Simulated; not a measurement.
A made-up structure of C2H3NSi, singlet:

```csv
atom,x (Å),y (Å),z (Å)
C1,0.9660,1.7989,-0.9767
C2,0.6727,0.7524,-0.4412
N3,0.4218,-0.3833,0.1318
Si4,-0.7375,-1.2998,0.7106
H5,1.2213,2.7167,-1.4462
H6,1.6226,0.9776,-0.8424
H7,-0.3572,-2.6000,1.2853
```

It is relaxed with PBE-D4/def2-SVP and then PBE0-D4/def2-TZVP. Atoms count as bonded within 1.22 times the sum of their covalent radii (H–H: 0.88 Å). The end point is not checked to be a true minimum.

Task: Does its bonding change? (Judge from chemistry; the calculation decides.)

Result: The calculation gives: Yes. Formed: none; broken: C2–H6.

Where it ends: The first stage lowers the energy by 4.49 eV in 13 steps. It ends as C₂H₃NSi ([CH2][C][N][SiH]):
C1  (1.305, 1.533, -0.959)
C2  (0.600, 0.595, -0.375)
N3  (-0.036, -0.270, 0.160)
Si4  (-1.149, -1.323, 0.898)
H5  (0.840, 2.468, -1.241)
H6  (2.356, 1.378, -1.162)
H7  (-0.105, -2.418, 1.100)
(Å)

Labels in which every atom is bracketed show which atoms are joined, not bond orders.

For scale, one of the runs: PBE0-D4/def2-TZVP relaxation, 148 basis functions, launched by `dft run in.yaml --threads 2 --pin off --events-out ev --progress --plain --max-ram 4352MiB`. The run took about 33 s on 2 CPU threads of an Arm Neoverse V1 (shared host).
